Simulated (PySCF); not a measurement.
Computed structure and properties of Ce(mal)4

System: Ce(mal)4 (singlet); start: template (D2d). Method: PySCF 2.14.0, RKS r2SCAN, Ce lcecp-2-SVP with ECP46, O def2-SVP, C def2-SVP, H def2-SVP; non-relativistic Hamiltonian with scalar-relativistic core potentials where named; density fitting; no spin-orbit coupling.

Input of the relaxation:

```python
mol = gto.M(atom='''
Ce     0.00000     0.00000    -0.00000
O      1.13080     0.14080     2.12070
O      1.13080     2.12070     0.14080
C      1.85830     0.98140     2.73510
C      1.85830     2.73510     0.98140
C      2.23930     2.23930     2.23930
H      2.20470     0.67020     3.73910
H      2.20470     3.73910     0.67020
H      2.86280     2.86280     2.86280
O     -1.13080    -0.14080     2.12070
O     -1.13080    -2.12070     0.14080
C     -1.85830    -0.98140     2.73510
C     -1.85830    -2.73510     0.98140
C     -2.23930    -2.23930     2.23930
H     -2.20470    -0.67020     3.73910
H     -2.20470    -3.73910     0.67020
H     -2.86280    -2.86280     2.86280
O      1.13080    -2.12070    -0.14080
O      1.13080    -0.14080    -2.12070
C      1.85830    -2.73510    -0.98140
C      1.85830    -0.98140    -2.73510
C      2.23930    -2.23930    -2.23930
H      2.20470    -3.73910    -0.67020
H      2.20470    -0.67020    -3.73910
H      2.86280    -2.86280    -2.86280
O     -1.13080     2.12070    -0.14080
O     -1.13080     0.14080    -2.12070
C     -1.85830     2.73510    -0.98140
C     -1.85830     0.98140    -2.73510
C     -2.23930     2.23930    -2.23930
H     -2.20470     3.73910    -0.67020
H     -2.20470     0.67020    -3.73910
H     -2.86280     2.86280    -2.86280''',
    basis={'Ce': 'lcecp-2-SVP', 'O': 'def2-SVP', 'C': 'def2-SVP', 'H': 'def2-SVP'},
    ecp={'Ce': 'lcecp-2-SVP'},
    charge=0, spin=0)
mf = dft.RKS(mol, xc='R2SCAN')
mf.grids.atom_grid = (50, 194)  # f atoms: unpruned, at least (60, 302)
mf = mf.density_fit()  # fitting sets: Ce AutoAux, O def2-universal-JKFIT, C def2-universal-JKFIT, H def2-universal-JKFIT
mf.conv_tol = 1e-08; mf.max_cycle = 55
mf.kernel(dm0)  # dm0: converged density of the start geometry
# quasi-Newton relaxation in Cartesian coordinates to a largest gradient under 0.00045 Eh/bohr, steps kept in the point group
```

Run from Python with OMP_NUM_THREADS=8; the lines above give its settings. Where DIIS fails, smearing, a level shift and second-order steps follow.
It took 22 min on 8 threads of Arm Neoverse V2 (shared host), from the converged density of the start.

Course of the relaxation:

| step | energy above end (eV) | largest force component within the symmetry (eV/Å) |
| --- | --- | --- |
| 0 | 1.5956 | 1.281 |
| 1 | 0.8148 | 0.618 |
| 2 | 0.3831 | 0.400 |
| 3 | 0.2348 | 0.224 |
| 4 | 0.1567 | 0.126 |
| 5 | 0.0868 | 0.120 |
| 6 | 0.0680 | 0.117 |
| 7 | 0.0543 | 0.087 |
| 16 | 0.0046 | 0.024 |
| 17 | 0.0032 | 0.021 |
| 18 | 0.0016 | 0.016 |
| 19 | 0.0004 | 0.019 |
| 20 | -0.0001 | 0.006 |
| 21 | 0.0000 | 0.005 |
(The steps between are left out.)

Relaxed geometry (D2d):

```xyz
33

Ce    0.0000    0.0000    0.0000
O     1.3608    0.0243    1.9210
O     1.3608    1.9210    0.0243
C     2.1839    0.7847    2.5070
C     2.1839    2.5070    0.7847
C     2.6296    2.0225    2.0225
H     2.5834    0.4282    3.4793
H     2.5834    3.4793    0.4282
H     3.3471    2.6039    2.6039
O    -1.3608   -0.0243    1.9210
O    -1.3608   -1.9210    0.0243
C    -2.1839   -0.7847    2.5070
C    -2.1839   -2.5070    0.7847
C    -2.6296   -2.0225    2.0225
H    -2.5834   -0.4282    3.4793
H    -2.5834   -3.4793    0.4282
H    -3.3471   -2.6039    2.6039
O     1.3608   -1.9210   -0.0243
O     1.3608   -0.0243   -1.9210
C     2.1839   -2.5070   -0.7847
C     2.1839   -0.7847   -2.5070
C     2.6296   -2.0225   -2.0225
H     2.5834   -3.4793   -0.4282
H     2.5834   -0.4282   -3.4793
H     3.3471   -2.6039   -2.6039
O    -1.3608    1.9210   -0.0243
O    -1.3608    0.0243   -1.9210
C    -2.1839    2.5070   -0.7847
C    -2.1839    0.7847   -2.5070
C    -2.6296    2.0225   -2.0225
H    -2.5834    3.4793   -0.4282
H    -2.5834    0.4282   -3.4793
H    -3.3471    2.6039   -2.6039
```

```json
{"contact": "Ce1–O2 (mal)", "Å": "2.354"}
{"contact": "Ce1–O10 (mal)", "Å": "2.354"}
{"contact": "Ce1–O18 (mal)", "Å": "2.354"}
{"contact": "Ce1–O26 (mal)", "Å": "2.354"}
```

On the finer grid (75, 302):

```json
{
 "HOMO": "not given (4f levels lie in the core)",
 "LUMO": "not given (4f levels lie in the core)",
 "Dipole about the centre of mass": "0.00 D",
 "Set of Mulliken populations of Ce1 outside the core potential": "s 2.24, p 6.31, d 1.62, f 0.15",
 "D3(BJ) dispersion energy (not in the energies)": "-0.373 eV"
}
```

```
atom  Mulliken (e)  Löwdin (e)  spin (e)
 Ce1          1.68        0.97      0.00
  O2         -0.41       -0.21      0.00
  O3         -0.41       -0.21      0.00
  C4          0.27        0.15      0.00
  C5          0.27        0.15      0.00
  C6         -0.21       -0.19      0.00
  H7          0.03        0.02      0.00
  H8          0.03        0.02      0.00
  H9          0.03        0.04      0.00
 O10         -0.41       -0.21      0.00
 O11         -0.41       -0.21      0.00
 C12          0.27        0.15      0.00
 C13          0.27        0.15      0.00
 C14         -0.21       -0.19      0.00
 H15          0.03        0.02      0.00
 H16          0.03        0.02      0.00
 H17          0.03        0.04      0.00
 O18         -0.41       -0.21      0.00
 O19         -0.41       -0.21      0.00
 C20          0.27        0.15      0.00
 C21          0.27        0.15      0.00
 C22         -0.21       -0.19      0.00
 H23          0.03        0.02      0.00
 H24          0.03        0.02      0.00
 H25          0.03        0.04      0.00
 O26         -0.41       -0.21      0.00
 O27         -0.41       -0.21      0.00
 C28          0.27        0.15      0.00
 C29          0.27        0.15      0.00
 C30         -0.21       -0.19      0.00
 H31          0.03        0.02      0.00
 H32          0.03        0.02      0.00
 H33          0.03        0.04      0.00
```

The large-core potential holds the 4f shell empty.

No frequency check is given here. The steps kept the symmetry D2d of the start, so a lower state may lie off it.

Taking off one mal (charge -1, singlet; the rest: singlet) in vacuum, both parts rigid, costs 8.19 eV; the small basis without counterpoise inflates it. Most of it is the attraction of opposite charges; other ways to part are cheaper, and one spin state was tried for the rest.

Rigid scan of mal along the line from its metal, all other atoms held (where the atom bridges, its other bond changes as well):

```
distance to the donors' midpoint (Å)  energy (eV)
                                1.63        0.805
                                1.73        0.309
                                1.83        0.060
                                1.93        0.000
                                2.03        0.075
                                2.13        0.248
                                2.33        0.760
                                2.63        1.654
                                3.03        2.732
```

One start shape was tried, so this needn't be the lowest isomer.
